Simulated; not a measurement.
Consider the formal exchange of groups at the Sn–N bond: `[NH2][SnH]([F])[Cl]` + `CC` → `C[CH2][SnH]([F])[Cl]` + NH₃.

Gas-phase electronic energies from the program, PBE0-D4/def2-TZVP geometries. CCSD(T)/CBS is the MP2 limit (def2-TZVPP, def2-QZVPP) plus CCSD(T) − MP2 in def2-TZVPP, frozen cores. This one scheme is used for every species. Functionals use def2-TZVPP. B3LYP here is the variant with VWN-RPA as its local correlation; programs differ in this. Elements past krypton have def2 core potentials. For Sn outer-core shells are correlated without core-valence functions, which leaves a few kJ/mol of doubt a bond. Each species was taken in one conformer, which may not be the lowest.

| level | ΔE (kJ/mol) | difference from CCSD(T)/CBS |
| --- | --- | --- |
| r2SCAN-D4 | 14.2 | 4.1 |
| PBE0-D4 | 10.7 | 0.6 |
| B3LYP-D4 | 13.4 | 3.3 |
| ωB97X-V | 15.7 | 5.6 |
| ωB97M-V | 13.4 | 3.3 |
| B2PLYP | 17.6 | 7.5 |
| r2SCAN | 15.4 | 5.3 |
| B3LYP | 19.2 | 9.1 |
| MP2/def2-TZVPP | 10.2 | 0.1 |
| CCSD/def2-TZVPP | 13.4 | 3.3 |
| CCSD(T)/def2-TZVPP | 12.1 | 2.0 |
| HF/def2-QZVPP | 27.6 | 17.5 |
| SCS-MP2/def2-QZVPP | 13.5 | 3.4 |
| HF/CBS(def2) | 27.6 | 17.5 |
| MP2/CBS(def2) | 8.1 | -2.0 |
| CCSD/CBS(def2) | 11.3 | 1.2 |
| CCSD(T)/CBS | 10.1 | 0 |

Largest T1 diagnostic among the species: 0.013.

In def2-TZVPP, CCSD(T) changes the Hartree–Fock value by −15.1 kJ/mol (the triples alone add −1.3 kJ/mol) and MP2 changes it by −17.0 kJ/mol. The D4 term adds −5.8 kJ/mol with B3LYP and −3.4 kJ/mol with PBE0; it sums over pairs of atoms, weighted by their polarisabilities, and B3LYP, whose exchange is more repulsive, gets the larger term.

CCSD(T)/CBS has its own doubt, a few kJ/mol and more with outer-core shells, so smaller differences from it don't rank the levels.

Wall times of runs on species here (4 to 11 atoms): B97M-V/def2-TZVPP single point (3 runs), 1.2 to 11 s each; r2SCAN-D4/def2-TZVPP single point (4 runs), 1.1 to 7.5 s each; wB97M-V/def2-TZVPP single point (4 runs), 1.9 to 19 s each; CCSD(T)/def2-QZVPP single point (2 runs), 10 s to 4.8 min each. They ran on 2 threads of AMD EPYC 7R13 (where recorded). Some hosts were shared, and the program was a development build.
